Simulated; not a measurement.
Mo(NCO)F5 (MoCNOF₅). Total charge 0; triplet. Geometry PBE-D4/def2-SVP, that of the neutral singlet; atoms count from 1.

Cartesian coordinates in Å:
```
Mo 0.423 -0.459 -0.543
N -0.562 0.615 0.729
C -1.190 1.294 1.532
O -1.792 1.945 2.302
F 1.364 -1.487 -1.763
F 0.938 1.057 -1.473
F -0.058 -2.011 0.344
F -1.075 -0.611 -1.621
F 1.953 -0.343 0.492
```

In the def2 sets Mo takes a core potential; there is no spin–orbit coupling. At PBE0-D4/def2-TZVP a singlet of charge 0 lies 2.77 eV below the triplet at the same geometry.

Q: Estimate the Mulliken populations from the PBE0/def2-TZVP orbitals of the program.

A: 
```csv
atom,charge (e),spin (α − β),d electrons
Mo1,1.64,0.81,3.44
N2,-0.03,0.61,–
C3,0.37,-0.05,–
O4,-0.05,0.38,–
F5,-0.39,0.04,–
F6,-0.39,-0.02,–
F7,-0.39,-0.02,–
F8,-0.38,0.13,–
F9,-0.38,0.13,–
```
Mulliken values depend strongly on the basis.

Q: Where does the spin sit?

A: Summed by element: Mo 0.81, N 0.61, C -0.05, O 0.38, F 0.26, of 2 unpaired in all. Largest on single atoms: Mo1 0.81, N2 0.61, O4 0.38.

Q: And the Mayer bond orders between heavy atoms (over 0.3)?

A: Mo1–N2 0.61 (1.93 Å); Mo1–F5 0.90 (1.85 Å); Mo1–F6 0.96 (1.85 Å); Mo1–F7 0.96 (1.85 Å); Mo1–F8 0.88 (1.85 Å); Mo1–F9 0.88 (1.85 Å); N2–C3 1.92 (1.22 Å); C3–O4 2.09 (1.17 Å).
